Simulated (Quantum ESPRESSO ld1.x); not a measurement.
Values are calculated unless marked as measured or tabulated.
Species: Am17+. Configuration: [Xe] 4f14 5d10 (the NIST ground configuration). Level of theory: scalar-relativistic Kohn-Sham, LDA (Slater exchange, VWN5 correlation), spin-polarised, spherical densities, point nucleus (ld1.x of Quantum ESPRESSO 7.5).

Radial electron density D(r) = 4 pi r^2 rho(r):

| r (bohr) | D(r) (e/bohr) |
|---|---|
| 0.0005283 | 11.58 |
| 0.0006879 | 16.41 |
| 0.0009029 | 23.29 |
| 0.001176 | 32.29 |
| 0.001543 | 44.46 |
| 0.002009 | 59.36 |
| 0.002638 | 77.67 |
| 0.003435 | 97.25 |
| 0.004508 | 116.9 |
| 0.00587 | 131.7 |
| 0.007705 | 138.6 |
| 0.01003 | 135.3 |
| 0.01317 | 125.6 |
| 0.01715 | 121.4 |
| 0.02251 | 135.3 |
| 0.02931 | 165.3 |
| 0.03847 | 187.9 |
| 0.05009 | 177.1 |
| 0.06575 | 151.8 |
| 0.08562 | 159.8 |
| 0.1124 | 182.2 |
| 0.1463 | 153.0 |
| 0.1921 | 113.4 |
| 0.2501 | 128.3 |
| 0.3283 | 118.9 |
| 0.4275 | 66.32 |
| 0.5611 | 43.34 |
| 0.7306 | 36.10 |
| 0.959 | 16.44 |
| 1.249 | 3.342 |
| 1.639 | 0.2290 |
| 2.134 | 0.004720 |

D(r) has 4 maxima, at r = 0.00802, 0.0404, 0.113, 0.278 bohr, and minima at 0.0163, 0.0712, 0.198 bohr, inside which lie 1.82, 10.79, 30.05 electrons.

Timing: the calculation behind this took 0.95 s of wall time on one thread (processor not recorded).
